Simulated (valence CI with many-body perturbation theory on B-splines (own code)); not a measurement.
# E1 line list for Cf¹⁷⁺

Calculated by configuration interaction combined with many-body perturbation theory (CI+MBPT): three valence electrons over a frozen Dirac-Fock core [Xe] 4f14 5d10, a basis of 8 s, 8 p, 9 d, 9 f, 6 g, 3 h, 2 i functions for each j, with the one-electron correlation potential Σ1, the two-electron term Σ2, the three-electron term Σ3, Breit, model QED; selected CI, second order for the rest (own B-spline code, finite nucleus).

No measured levels were compared; by estimate terms of the open shell hold to a few per cent of their energy, and close levels can change places; configurations with another count of f electrons can be misplaced by thousands of cm⁻¹. Core correlation moves these levels by up to 21000 cm⁻¹, and in measured spectra 5 to 20 % of such shifts remained as error; rates that hang on mixing are uncertain with them.

Lines 151 to 200 of 222 in falling wavelength, among levels below 478380 cm⁻¹, chosen from the strongest by gf and those to the six lowest levels. Wavelengths and rates use the calculated energies, so an error of 5000 cm⁻¹ moves a line at 398.6 Å by 2 % and its rate by three times that or more. Electric multipoles are in the length gauge, E1 and E2 with the static RPA response of the core. Weak lines are less certain than strong ones. Lines between different terms over intervals too small for the method are left out, as are lines whose strength nearly cancels. Where a level lies close to another of its J and parity, the split of strength between their lines is uncertain. The highest levels of a list are the least certain.

Levels are named by their leading jj configuration (3d3/2^4 stands for four electrons in 3d with j = 3/2), which in mixed levels can hold well under half, so a name can repeat and another be missing. Letters in brackets count levels of one name in rising energy.

```csv
λ vac (Å),Upper,Lower,A (s⁻¹),S (a.u.) with core polarisation,S without
398.6,(5f5/2^2 5f7/2) J=7/2 [a],(5f5/2^2 6s) J=7/2,2.13e+07,5.34e-03,7.91e-03
398.4,(5f5/2^2 6p1/2) J=3/2,(5f5/2^2 6s) J=3/2,5.85e+08,7.30e-02,1.08e-01
396.8,(5f5/2 5f7/2 6s) J=3/2 [b],(5f5/2 6s^2) J=5/2,8.44e+07,1.04e-02,1.56e-02
396.6,(5f5/2^2 5f7/2) J=7/2 [b],(5f5/2^2 6s) J=9/2,7.91e+07,1.95e-02,2.89e-02
396.4,(5f5/2^2 5f7/2) J=3/2 [b],(5f5/2 6s 6p1/2) J=5/2 [a],6.03e+08,7.41e-02,1.09e-01
395.9,(5f5/2^2 5f7/2) J=11/2 [b],(5f5/2^2 6s) J=9/2,2.47e+08,9.08e-02,1.33e-01
395.7,(5f5/2^2 6p1/2) J=7/2,(5f5/2^2 6s) J=7/2,2.47e+09,6.04e-01,8.91e-01
394.6,(5f5/2 5f7/2 6p1/2) J=9/2 [b],(5f5/2 5f7/2 6s) J=9/2 [a],4.13e+08,1.25e-01,1.85e-01
393.0,(5f5/2 5f7/2 6p1/2) J=9/2 [b],(5f5/2 5f7/2 6s) J=7/2 [a],7.57e+08,2.27e-01,3.34e-01
392.3,(5f7/2^2 6s) J=3/2,(6s^2 6p1/2) J=1/2,1.59e+06,1.90e-04,2.71e-04
392.2,(5f5/2 5f7/2 6p1/2) J=7/2 [b],(5f5/2 5f7/2 6s) J=9/2 [a],1.76e+09,4.19e-01,6.20e-01
391.6,(5f5/2^2 5f7/2) J=5/2 [b],(5f5/2^2 6s) J=3/2,1.12e+06,2.00e-04,2.85e-04
390.5,(5f5/2 5f7/2 6p1/2) J=7/2 [b],(5f5/2 5f7/2 6s) J=7/2 [a],3.00e+08,7.06e-02,1.04e-01
390.4,(5f5/2^2 6p1/2) J=5/2,(5f5/2^2 6s) J=7/2,1.13e+07,1.98e-03,2.99e-03
390.2,(5f5/2 5f7/2 6p1/2) J=9/2 [b],(5f5/2 5f7/2 6s) J=11/2 [a],1.40e+09,4.10e-01,6.06e-01
389.2,(5f5/2 5f7/2^2) J=9/2 [a],(5f5/2^2 6s) J=9/2,1.97e+08,5.73e-02,8.49e-02
389.0,(5f5/2^2 5f7/2) J=1/2,(5f5/2^2 6s) J=3/2,2.29e+06,1.33e-04,1.86e-04
387.5,(5f5/2^2 5f7/2) J=7/2 [b],(5f5/2^2 6s) J=7/2,3.95e+07,9.09e-03,1.34e-02
386.4,(5f7/2^2 6s) J=7/2,(5f5/2 6s^2) J=5/2,4.83e+05,1.10e-04,1.59e-04
386.2,(5f5/2^2 5f7/2) J=3/2 [b],(5f5/2^2 6s) J=5/2,1.01e+09,1.15e-01,1.70e-01
386.1,(5f5/2 5f7/2 6p1/2) J=7/2 [a],(5f5/2^2 6s) J=5/2,2.19e+08,4.98e-02,7.34e-02
383.5,(5f7/2 6s 6p1/2) J=5/2,(5f5/2 6s^2) J=5/2,2.25e+08,3.76e-02,5.65e-02
383.3,(5f5/2 5f7/2 6p1/2) J=9/2 [a],(5f5/2^2 6s) J=9/2,1.21e+08,3.38e-02,4.99e-02
382.7,(5f5/2 5f7/2 6p1/2) J=11/2,(5f5/2^2 6s) J=9/2,6.37e+08,2.11e-01,3.10e-01
382.6,(5f5/2^2 5f7/2) J=3/2 [b],(5f5/2^2 6s) J=3/2,4.33e+08,4.79e-02,7.07e-02
382.2,(5f5/2 5f7/2 6p1/2) J=7/2 [b],(5f5/2 6s 6p1/2) J=5/2 [a],1.73e+08,3.81e-02,5.60e-02
380.4,(5f5/2 5f7/2^2) J=9/2 [a],(5f5/2^2 6s) J=7/2,3.22e+07,8.74e-03,1.27e-02
379.6,(5f5/2^2 5f7/2) J=5/2 [b],(5f5/2^2 6s) J=7/2,2.18e+04,3.53e-06,4.11e-06
379.4,(5f5/2 5f7/2 6p1/2) J=7/2 [a],(5f5/2^2 6s) J=9/2,2.42e+07,5.22e-03,7.79e-03
379.4,(5f5/2 5f7/2^2) J=3/2,(5f5/2^2 6s) J=3/2,5.18e+06,5.58e-04,8.17e-04
378.7,(5f5/2 5f7/2 6p1/2) J=5/2,(5f5/2^2 6s) J=3/2,6.58e+06,1.06e-03,1.52e-03
378.3,(5f7/2 6s 6p1/2) J=7/2 [b],(5f5/2 6s^2) J=5/2,2.61e+08,5.59e-02,8.28e-02
377.5,(5f5/2 5f7/2^2) J=9/2 [b],(5f5/2^2 6s) J=9/2,6.64e+06,1.76e-03,2.60e-03
376.8,(5f5/2 5f7/2^2) J=7/2,(5f5/2^2 6s) J=9/2,6.51e+07,1.38e-02,2.04e-02
374.9,(5f7/2^2 6s) J=5/2,(5f5/2 6s^2) J=5/2,1.30e+08,2.03e-02,3.02e-02
374.8,(5f5/2 5f7/2 6p1/2) J=9/2 [a],(5f5/2^2 6s) J=7/2,1.57e+05,4.08e-05,5.51e-05
373.2,(5f5/2 5f7/2^2) J=11/2,(5f5/2^2 6s) J=9/2,1.47e+07,4.54e-03,6.63e-03
372.7,(5f5/2 5f7/2 6p1/2) J=7/2 [b],(5f5/2^2 6s) J=5/2,3.88e+08,7.93e-02,1.16e-01
372.6,(5f5/2 5f7/2^2) J=1/2,(5f5/2^2 6s) J=3/2,3.36e+07,1.72e-03,2.58e-03
371.4,(5f5/2 5f7/2^2) J=5/2,(5f5/2^2 6s) J=3/2,3.64e+07,5.52e-03,8.05e-03
371.1,(5f5/2 5f7/2 6p1/2) J=7/2 [a],(5f5/2^2 6s) J=7/2,9.85e+06,1.99e-03,2.97e-03
369.3,(5f5/2 5f7/2^2) J=9/2 [b],(5f5/2^2 6s) J=7/2,1.12e+07,2.78e-03,4.08e-03
368.6,(5f5/2 5f7/2 6p1/2) J=9/2 [b],(5f5/2^2 6s) J=9/2,1.99e+08,4.92e-02,7.26e-02
368.6,(5f5/2 5f7/2^2) J=7/2,(5f5/2^2 6s) J=7/2,3.94e+07,7.79e-03,1.14e-02
367.5,(5f5/2 5f7/2 6p1/2) J=5/2,(5f5/2^2 6s) J=7/2,8.54e+06,1.25e-03,1.88e-03
366.5,(5f5/2 5f7/2 6p1/2) J=7/2 [b],(5f5/2^2 6s) J=9/2,1.47e+07,2.86e-03,4.21e-03
361.1,(5f7/2^2 6s) J=3/2,(5f5/2 6s^2) J=5/2,5.58e+06,5.19e-04,7.95e-04
360.8,(5f5/2 5f7/2 6p1/2) J=9/2 [b],(5f5/2^2 6s) J=7/2,5.47e+07,1.27e-02,1.86e-02
360.6,(5f5/2 5f7/2^2) J=5/2,(5f5/2^2 6s) J=7/2,3.21e+06,4.45e-04,6.55e-04
358.7,(5f5/2 5f7/2 6p1/2) J=7/2 [b],(5f5/2^2 6s) J=7/2,8.24e+06,1.50e-03,2.21e-03
```

Cost: the calculation behind this took 6.9 min (wall time) on one thread of Intel Xeon Platinum 8259CL (Skylake/Cascade Lake). The host was shared, so the time is rough.
